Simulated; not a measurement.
`C[CH](C)[In]([F])[CH](C)C` and `C[CH](C)[Ga]([F])[CH](C)C` differ in one element.

PBE0-D4/def2-TZVP geometries, multiplicity 1. Each molecule was computed in one conformer, which needn't be the lowest.

Elements past krypton have def2 core potentials. Scalar relativity is left out up to krypton.

```csv
property,`C[CH](C)[In]([F])[CH](C)C`
LUMO energy (PBE/def2-TZVPP) / eV,-1.78
HOMO–LUMO gap (PBE/def2-TZVPP) / eV,3.82
size of the dipole moment (B3LYP/def2-TZVPP) / D,3.62
HOMO energy (PBE/def2-TZVPP) / eV,-5.61
size of the dipole moment (ωB97M-V/def2-TZVPP) / D,3.60
HOMO–LUMO gap (ωB97M-V/def2-TZVPP) / eV,9.03
```

(1) What does the change do to each property? (Best estimate.)

Answers

(1) The calculation gave: 
```
                                          property  `C[CH](C)[Ga]([F])[CH](C)C`  shift
                 LUMO energy (PBE/def2-TZVPP) / eV                        -1.58   0.20
               HOMO–LUMO gap (PBE/def2-TZVPP) / eV                         4.18   0.36
  size of the dipole moment (B3LYP/def2-TZVPP) / D                         2.67  -0.95
                 HOMO energy (PBE/def2-TZVPP) / eV                        -5.76  -0.15
size of the dipole moment (ωB97M-V/def2-TZVPP) / D                         2.63  -0.97
           HOMO–LUMO gap (ωB97M-V/def2-TZVPP) / eV                         9.88   0.85
```

With PBE0 the HOMO falls by 0.25 eV and the LUMO rises by 0.29 eV, so the gap widens by about 0.54 eV. PBE moves the HOMO by -0.15 eV and ωB97M-V by -0.32 eV. Dipoles are sizes alone; their direction can turn.

Positive LUMOs are unbound, so they and the gaps depend on the basis.

B3LYP here is the variant with VWN-RPA as its local correlation; programs differ in this.

Wall times of runs on species here (22 atoms): PBE0-D4/def2-TZVPP single point (2 runs), 1.9 to 2.9 s each; B97M-V/def2-TZVPP single point (2 runs), 2.7 to 4.6 s each; wB97M-V/def2-TZVPP single point (2 runs), 3.6 to 4.8 s each; PBE0-D4/def2-TZVP relaxation (2 runs), 9.5 s to 1.9 min each. They ran on one NVIDIA H100 GPU, with 4 threads of AMD EPYC 7R13. The hosts and some GPUs were shared with other jobs. The program was a development build.
